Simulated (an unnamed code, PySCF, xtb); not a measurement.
Energy difference R1 + R2 → P1, each structure at its B3LYP-D3(BJ)/def2-TZVP stationary point, reached from a drawn start (curvature not checked).
R1, H2O (SMILES O) (charge 0, multiplicity 1):
```xyz
3

O      0.00000     0.00000     0.38961
H      0.00000     0.76499    -0.19486
H      0.00000    -0.76499    -0.19486
```
R2: CH2O3 (SMILES O=C(O)O), charge 0, multiplicity 1.
P1, CH4O4 (SMILES O.O=C(O)O) (charge 0, multiplicity 1):
| atom | x (Å) | y (Å) | z (Å) |
|---|---|---|---|
| O | 1.1055 | -0.2775 | -0.3746 |
| C | 0.1319 | 0.2596 | -1.1289 |
| O | 0.2945 | 1.0291 | -2.0337 |
| O | -1.0447 | -0.2141 | -0.6985 |
| H | 1.9443 | 0.0875 | -0.6904 |
| H | -1.7292 | 0.1866 | -1.2528 |
| O | -0.1465 | -0.2433 | 2.4290 |
| H | -1.0148 | -0.4232 | 2.0542 |
| H | 0.4589 | -0.4047 | 1.6958 |

P less R. No zero-point or thermal terms. One arrangement of each flexible species, with no search for the lowest. No counterpoise correction.

Cores are frozen in the correlated methods.

Run with the unnamed code with Gaussian orbitals; PySCF for the D3/D4 terms; xtb for the GFN methods. All values are computed, each at the level named.

```csv
level,reaction energy (kcal/mol)
GFN1-xTB,-3.55
HF/aug-cc-pVTZ,-1.06
PBE-D4/def2-TZVPPD,-2.87
revPBE-D4/def2-TZVPPD,-2.33
PBE0-D4/def2-TZVPPD,-2.75
BHLYP-D3(BJ)/def2-TZVPPD,-3.06
CAM-B3LYP-D4/def2-TZVPPD,?
SCS-MP2/aug-cc-pVDZ,?
CCSD(T)/aug-cc-pVTZ,?
```

Some entries are withheld; supply them.


- CAM-B3LYP-D4/def2-TZVPPD, reaction energy (kcal/mol): -3.09
- SCS-MP2/aug-cc-pVDZ, reaction energy (kcal/mol): -2.94
- CCSD(T)/aug-cc-pVTZ, reaction energy (kcal/mol): -3.22
